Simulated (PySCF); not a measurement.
## Electric properties by functional and basis

1,5-dichloropentane, C₅H₁₀Cl₂.
InChI=1S/C5H10Cl2/c6-4-2-1-3-5-7/h1-5H2

PySCF, dipoles from the SCF density, polarisabilities from static response with core orbitals frozen. One conformer (not necessarily the lowest) at the PBE0-D3(BJ)/def2-SVP geometry, without solvent, vibrations or thermal averaging.

The anisotropy is √(½[(α1 − α2)² + (α2 − α3)² + (α3 − α1)²]).

| level | μ (D) | α (Å³) | anisotropy (Å³) |
| --- | --- | --- | --- |
| LDA/def2-SVPD | 2.232 | 14.10 | 3.33 |
| PBE/def2-SVPD | 2.217 | 13.92 | 3.25 |
| B3LYP/def2-SVPD | 2.253 | 13.53 | 2.96 |
| PBE0/def2-SVPD | 2.287 | 13.39 | 2.96 |
| BHandHLYP/def2-SVPD | 2.330 | 13.06 | 2.72 |
| CAM-B3LYP/def2-SVPD | 2.282 | 13.31 | 2.81 |
| wB97X-D/def2-SVPD | 2.321 | 13.25 | 2.79 |
| LC-wPBE/def2-SVPD | 2.318 | 12.94 | 2.68 |
| HF/def2-SVPD | 2.453 | 12.62 | 2.45 |
| PBE0/6-31G* | 2.333 | 10.59 | 2.40 |
| PBE0/6-31+G* | 2.365 | 11.99 | 2.48 |
| PBE0/def2-SVP | 2.075 | 10.66 | 2.22 |
| PBE0/aug-cc-pVDZ | 2.264 | 13.53 | 3.04 |
| PBE0/def2-TZVP | 2.195 | 12.49 | 2.79 |

The dipole runs from 2.08 D (PBE0/def2-SVP) to 2.45 D (HF/def2-SVPD). No reference polarisability is at hand; against PBE0 in the largest diffuse basis at hand (aug-cc-pVDZ) the other PBE0 rows deviate by 6-31G* -22%, 6-31+G* -11%, def2-SVP -21%, def2-SVPD -1%, def2-TZVP -8%. In one basis (def2-SVPD) the functionals order the polarisability from HF (lowest) to LDA (highest), a spread of 12%. With PBE0 the polarisability is 11.25 Å³ without diffuse functions (mean of 6-31G*, def2-SVP and def2-TZVP) and 12.97 Å³ with them (mean of 6-31+G*, def2-SVPD and aug-cc-pVDZ).

Timing: 14 timed runs behind this (inputs of 17 atoms) took 19 s to 7.2 min of wall time each (median 3 min), on one thread (processor not recorded). For example: TDDFT PBE0/6-31G*, 19 s; TDDFT PBE0/aug-cc-pVDZ, 52 s; TDDFT PBE0/def2-TZVP, 88 s; TDDFT PBE0/def2-SVPD, 3.7 min; TDDFT LDA/def2-SVPD, 4.3 min; TDDFT PBE/def2-SVPD, 7.2 min. This isn't a like-for-like benchmark.
